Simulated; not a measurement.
Reactions of `CCN(C)BCl`.

Isolated molecules relaxed with PBE0-D4/def2-TZVP; ΔE leaves out vibrations. CBS: MP2 limit from def2 TZ/QZ plus the TZ coupled-cluster correction, frozen cores. This one scheme is used for every species. DFT in def2-TZVPP. def2 core potentials past Kr. For In outer-core shells are correlated without core-valence functions, which leaves a few kJ/mol of doubt a bond. Each species was taken in one conformer, which may not be the lowest. Close contacts that the SMILES don't draw, and that count in the energies: Cl···Al 2.55 Å in `[CH3][Al]([CH3])[O]BCl`.

```tsv
reaction	CCSD(T)/CBS(def2) (eV)
`CCN(C)BCl` + `OC(F)(F)F` → `FC(F)(F)OBCl` + `CCNC`	0.37
`CCN(C)BCl` + `[AlH2][SiH]1C[SiH2]1` → `ClB[SiH]1C[SiH2]1` + `CC[N](C)[AlH2]`	?
`CCN(C)BCl` + CH₃SH → `SCBCl` + `CCNC`	1.52
`CCN(C)BCl` + `CN[SiH3]` → `[SiH3]NCBCl` + `CCNC`	?
`CCN(C)BCl` + `BNB` → `BN(B)CC` + `CNBCl`	?
`CCN(C)BCl` + `CC=N` → `CC(=N)BCl` + `CCNC`	1.52
`CCN(C)BCl` + `[CH3][Al]([CH3])[OH]` → `[CH3][Al]([CH3])[O]BCl` + `CCNC`	-0.13
`CCN(C)BCl` + CH₃NH₂ → `CNBCl` + `CCNC`	0.04
`CCN(C)BCl` + `[SiH3][InH2]` → `[SiH3]BCl` + `CC[N](C)[InH2]`	1.79
```

Problem. Fill in the missing values. (An estimate is asked.)

Solution. The program gave: `CCN(C)BCl` + `[AlH2][SiH]1C[SiH2]1` → `ClB[SiH]1C[SiH2]1` + `CC[N](C)[AlH2]`: +1.11 eV; `CCN(C)BCl` + `CN[SiH3]` → `[SiH3]NCBCl` + `CCNC`: +1.58 eV; `CCN(C)BCl` + `BNB` → `BN(B)CC` + `CNBCl`: +0.10 eV.

Largest T1 diagnostic: 0.016, for `CC[N](C)[InH2]`.

Wall times of runs on species here (6 to 15 atoms): PBE0-D4/def2-TZVPP single point (22 runs), 0.35 to 20 s each on 2 to 8 threads, plus one NVIDIA H100 GPU for 2 of the runs; PBE0-D4/def2-TZVP vibrational analysis (17 runs), 7.5 s to 6.6 min each on 2 to 8 threads. They ran on various AMD EPYC, Arm Neoverse and Intel Xeon processors (where recorded). Some hosts and some GPUs were shared with other jobs. The program was a development build.
